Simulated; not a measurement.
Reaction (isomerisation): `C=C[SiH2]C=N` → `C=C[SiH]1CN1`

Isolated molecules relaxed with PBE0-D4/def2-TZVP; ΔE leaves out vibrations. CCSD(T)/CBS adds triple-zeta CCSD(T) − MP2 to the extrapolated MP2 energy (def2 sets, frozen cores). Functionals use def2-TZVPP. One conformer a species, not always the lowest.

```tsv
level	ΔE (kJ/mol)
r2SCAN-D4	-8.9
B2PLYP	6.9
HF/def2-TZVPP	31.9
HF/def2-QZVPP	30.9
```

Question: What does CCSD(T)/CBS give? (Best estimate.)

Answer: Computed: +3.4 kJ/mol. The listed levels differ from it by -12.3, 3.5, 28.5, 27.5 kJ/mol.

Largest T1 diagnostic among the species: 0.012.

In def2-TZVPP, CCSD(T) changes the Hartree–Fock value by −23.4 kJ/mol (the triples alone add −1.3 kJ/mol) and MP2 changes it by −37.8 kJ/mol. From PBE to PBE0 (25 % exact exchange), in def2-TZVPP and without D4, ΔE moves by −3.4 kJ/mol.

CCSD(T)/CBS has its own doubt, a few kJ/mol and more with outer-core shells, so smaller differences from it don't rank the levels.

Wall times of runs on species here (12 atoms): PBE0-D4/def2-TZVPP single point (2 runs), 2.3 to 2.8 s each; CCSD(T)/def2-TZVPP single point (2 runs), 87 s to 2.3 min each. They ran on 4 threads of Arm Neoverse V1 or Intel Xeon Platinum 8488C. The hosts were shared with other jobs. The program was a development build.
